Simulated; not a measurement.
Hs57+, configuration [Kr] 4d10 5s2 5p3 (not the ground configuration). Calculated with a radial shooting solver on a logarithmic mesh with Libxc functionals: Dirac Kohn-Sham, BLYP, spin-unpolarised, spherical densities, finite nucleus; open shells are shared between the two j in proportion to 2j + 1; Fermi nuclear charge, rms radius 5.97 fm (estimated from 0.836 A^(1/3) + 0.57 fm).

Radial electron density D(r) = 4 pi r^2 rho(r):

| r (bohr) | D(r) (e/bohr) |
|---|---|
| 0.001463 | 85.74 |
| 0.001663 | 96.40 |
| 0.00189 | 107.7 |
| 0.002148 | 119.5 |
| 0.002442 | 131.5 |
| 0.002775 | 143.5 |
| 0.003154 | 155.0 |
| 0.003556 | 165.0 |
| 0.004042 | 174.4 |
| 0.004593 | 181.8 |
| 0.005221 | 186.9 |
| 0.005934 | 189.3 |
| 0.006744 | 188.8 |
| 0.007665 | 185.5 |
| 0.008711 | 179.9 |
| 0.009901 | 173.2 |
| 0.01125 | 166.5 |
| 0.01279 | 161.7 |
| 0.01442 | 160.4 |
| 0.01639 | 163.5 |
| 0.01863 | 171.8 |
| 0.02117 | 184.2 |
| 0.02406 | 198.4 |
| 0.02735 | 210.9 |
| 0.03108 | 217.9 |
| 0.03533 | 216.8 |
| 0.04015 | 207.9 |
| 0.04563 | 194.5 |
| 0.05145 | 183.5 |
| 0.05848 | 179.4 |
| 0.06646 | 186.1 |
| 0.07554 | 199.8 |
| 0.08585 | 210.9 |
| 0.09758 | 208.2 |
| 0.1109 | 186.2 |
| 0.126 | 151.1 |
| 0.1433 | 117.5 |
| 0.1628 | 99.65 |
| 0.1851 | 99.89 |
| 0.2086 | 106.8 |
| 0.2371 | 106.8 |
| 0.2695 | 92.73 |
| 0.3063 | 70.24 |
| 0.3482 | 49.45 |
| 0.3957 | 35.04 |
| 0.4497 | 24.89 |
| 0.5111 | 16.02 |
| 0.5809 | 8.396 |
| 0.6603 | 3.348 |
| 0.7444 | 1.061 |
| 0.8461 | 0.2219 |
| 0.9616 | 0.03177 |
| 1.093 | 0.002943 |
| 1.242 | 0.0001612 |

D(r) has 4 maxima, at r = 0.00618, 0.0326, 0.0901, 0.222 bohr, and minima at 0.0142, 0.0575, 0.172 bohr, inside which lie 2.20, 10.67, 29.14 electrons.

Cost: the run behind this took 0.11 s on one thread (processor not recorded).
